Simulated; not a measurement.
Molecule: sum formula AlO₂ClH₂ (charge 0, singlet). SMILES: [OH][Al]([OH])[Cl]

Atoms: O1, Al2, O3, Cl4, H5, H6. Bonds: O1-Al2, O1-H5, Al2-O3, Al2-Cl4, O3-H6.

Optimised bond lengths (Å) and angles (degrees) at several levels: HF/def2-TZVP with the program; SVWN5/def2-TZVP with the program; PBE/def2-TZVP with the program; B3LYP-D3(BJ)/def2-TZVP with the program; MP2/def2-TZVP with the program.

```tsv
coordinate	HF/def2-TZVP	SVWN5/def2-TZVP	PBE/def2-TZVP	B3LYP-D3(BJ)/def2-TZVP	MP2/def2-TZVP
O1-Al2	1.666	[?]	1.704	1.688	1.693
O1-H5	0.937	[?]	0.967	0.958	0.960
Al2-O3	1.662	[?]	1.700	1.684	1.689
Al2-Cl4	2.087	[?]	2.098	2.090	2.089
O3-H6	0.938	[?]	0.968	0.959	0.961
Al2-O1-H5	128.2	[?]	120.8	123.8	122.7
O1-Al2-O3	120.7	120.5	120.3	120.5	120.7
```

Question: Fill in the missing entries.

Answer: 
- O1-Al2, SVWN5/def2-TZVP: 1.681
- O1-H5, SVWN5/def2-TZVP: 0.968
- Al2-O3, SVWN5/def2-TZVP: 1.677
- Al2-Cl4, SVWN5/def2-TZVP: 2.074
- O3-H6, SVWN5/def2-TZVP: 0.969
- Al2-O1-H5, SVWN5/def2-TZVP: 123.0
